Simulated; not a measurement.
Reaction (redistribution): `Cl[SiH2][ZnH]` + `CS[SiH2]O` → `O[SiH2]S[SiH2]Cl` + `[CH3][ZnH]`

Computed with an electronic-structure code on PBE0-D4/def2-TZVP structures; ΔE is electronic, products minus reactants. CCSD(T)/CBS adds triple-zeta CCSD(T) − MP2 to the extrapolated MP2 energy (def2 sets, frozen cores). DFT in def2-TZVPP. B3LYP here is the variant with VWN-RPA as its local correlation; programs differ in this. Scalar relativity is left out up to krypton. One conformer a species, not always the lowest.

`Cl[SiH2][ZnH]`:

Cartesian coordinates in Å:
```
Cl -0.286 -1.566 -1.689
Si -0.211 -0.691 0.199
Zn 0.450 1.586 -0.058
H -1.561 -0.876 0.798
H 0.728 -1.519 1.004
H 0.880 3.065 -0.253
```

`CS[SiH2]O`:

Z-matrix (Å, degrees):
```
C
S 1 1.818
H 1 1.089 2 111.0
H 1 1.090 2 110.8 3 -122.4
H 1 1.089 2 106.9 3 118.9
Si 2 2.119 1 99.7 3 59.8
O 6 1.646 2 113.6 1 -63.8
H 6 1.485 2 104.1 1 173.6
H 6 1.481 2 110.9 1 52.7
H 7 0.959 6 116.7 2 -56.8
```

`O[SiH2]S[SiH2]Cl`:

Cartesian coordinates in Å:
```
O -0.307 -1.830 -0.063
Si 1.071 -1.058 0.367
S 1.226 0.876 -0.548
Si -0.733 1.553 -0.101
Cl -2.101 0.890 -1.490
H -0.573 -1.813 -0.985
H 1.008 -0.947 1.839
H 2.304 -1.756 -0.071
H -0.721 3.028 -0.170
H -1.173 1.059 1.222
```

`[CH3][ZnH]`:

Cartesian coordinates in Å:
```
C -0.701 -0.081 0.063
Zn 1.220 0.141 -0.110
H -1.075 -0.827 -0.642
H -0.970 -0.408 1.071
H -1.224 0.859 -0.135
H 2.749 0.317 -0.247
```

Problem. Is it downhill or uphill in electronic energy at CCSD(T)/CBS, and by how much? (Best estimate.)

Solution. Computed: Downhill: ΔE = -0.97 eV.

Problem. What do these levels give: r2SCAN-D4, B3LYP-D4, ωB97X-V, PBE0, B3LYP, HF/def2-TZVPP? (Best estimate.)

Solution. The calculation gave: r2SCAN-D4 -0.97, B3LYP-D4 -0.90, ωB97X-V -0.91, PBE0 -0.84, B3LYP -0.82, HF/def2-TZVPP -0.78 eV.

Largest T1 diagnostic among the species: 0.014.

In def2-TZVPP, CCSD(T) changes the Hartree–Fock value by −0.19 eV (the triples alone add −0.03 eV) and MP2 changes it by −0.34 eV. The D4 term adds −0.09 eV with B3LYP and −0.05 eV with PBE0; it sums over pairs of atoms, weighted by their polarisabilities, and B3LYP, whose exchange is more repulsive, gets the larger term.

Wall times of runs on species here (6 to 10 atoms): PBE0-D4/def2-TZVPP single point (4 runs), 1 to 6.5 s each on 2 to 4 threads; r2SCAN-D4/def2-TZVPP single point (4 runs), 1.9 to 8 s each on 2 to 4 threads; PBE0-D4/def2-TZVP relaxation (4 runs), 3.7 to 54 s each on 2 to 4 threads, plus one NVIDIA H100 GPU for one of the runs; CCSD(T)/def2-TZVPP single point (2 runs), 8 s to 2.2 min each on 2 threads, plus one NVIDIA H100 GPU for one of the runs. They ran on various AMD EPYC and Arm Neoverse processors. The hosts and some GPUs were shared with other jobs. The program was a development build.
